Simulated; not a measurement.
All-electron atom: the uranium ion U80+ in [Ne] 3s2. All-electron calculation, Dirac Kohn-Sham, PBE, spin-unpolarised, spherical densities, finite nucleus; Fermi nuclear charge, rms radius 5.8571 fm. Program: a radial shooting solver on a logarithmic mesh with Libxc functionals.

Radial electron density D(r) = 4 pi r^2 rho(r):

| r (bohr) | D(r) (e/bohr) |
|---|---|
| 0.000547 | 9.981 |
| 0.0006788 | 13.50 |
| 0.0008425 | 18.13 |
| 0.001037 | 23.88 |
| 0.001287 | 31.49 |
| 0.001598 | 41.02 |
| 0.001983 | 52.66 |
| 0.002442 | 65.89 |
| 0.00303 | 81.41 |
| 0.003761 | 97.96 |
| 0.004668 | 114.1 |
| 0.005747 | 127.4 |
| 0.007132 | 136.5 |
| 0.008852 | 138.7 |
| 0.01099 | 133.3 |
| 0.01353 | 123.2 |
| 0.01679 | 112.9 |
| 0.02083 | 110.1 |
| 0.02586 | 119.5 |
| 0.03184 | 136.4 |
| 0.03951 | 148.9 |
| 0.04904 | 140.5 |
| 0.06086 | 107.7 |
| 0.07554 | 66.43 |
| 0.093 | 38.53 |
| 0.1154 | 26.45 |
| 0.1433 | 19.72 |
| 0.1778 | 10.78 |
| 0.2189 | 3.649 |
| 0.2717 | 0.6200 |
| 0.3372 | 0.04749 |
| 0.4185 | 0.001385 |

D(r) has 2 maxima, at r = 0.00844, 0.0411 bohr, and minima at 0.0197 bohr, inside which lie 2.16 electrons.

The calculation behind this took 0.05 s of wall time on one thread (processor not recorded).
